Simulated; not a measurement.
Energy difference R1 → P1 + P2, each structure at its B3LYP-D3(BJ)/def2-TZVP stationary point, reached from a drawn start (curvature not checked).
R1, F6W (SMILES [F][W]([F])([F])([F])([F])[F]) (charge 0, multiplicity 1):
```xyz
7

W      0.0000     0.0000     0.0000
F      1.8457    -0.0038     0.0026
F     -1.8457     0.0038    -0.0019
F      0.0038     1.8457     0.0007
F     -0.0037    -1.8457    -0.0014
F     -0.0024    -0.0010     1.8457
F      0.0022     0.0011    -1.8457
```
P1, F5W (SMILES [F][W]([F])([F])([F])[F]) (charge 0, multiplicity 2):
```xyz
6

W     -0.02939     0.04591    -0.00020
F     -0.02870     0.05222     1.89721
F     -0.02828     0.04024    -1.89757
F      1.80453    -0.14717     0.00030
F     -0.92049     1.63775    -0.00518
F     -0.79778    -1.62896     0.00544
```
P2: F atom, charge 0, multiplicity 2.

P less R. No zero-point or thermal terms; singlets are restricted closed shells; open shells are unrestricted; no spin–orbit coupling. The spin states of the d-block species are the ones drawn and need not be the lowest.

Frozen-core correlation throughout.

Codes used: the program. No computed number here is a measurement. Elements past Kr take the def2 small-core potentials, without spin–orbit coupling.

PBE/def2-TZVPP gives 132.68 kcal/mol for the reaction energy.

Task: Predict the shift from PBE, with its sign, for: r2SCAN/def2-TZVPP, PBE0/def2-TZVPP, wB97M-V/def2-TZVPP, B2PLYP/def2-TZVPP, MP2/def2-QZVPP, CCSD(T)/def2-TZVPP.

Result: r2SCAN/def2-TZVPP -2.75; PBE0/def2-TZVPP -14.21; wB97M-V/def2-TZVPP -13.34; B2PLYP/def2-TZVPP -11.33; MP2/def2-QZVPP -2.37; CCSD(T)/def2-TZVPP -15.88 kcal/mol. 0 of 6 lie above PBE; the widest gap is to CCSD(T)/def2-TZVPP.
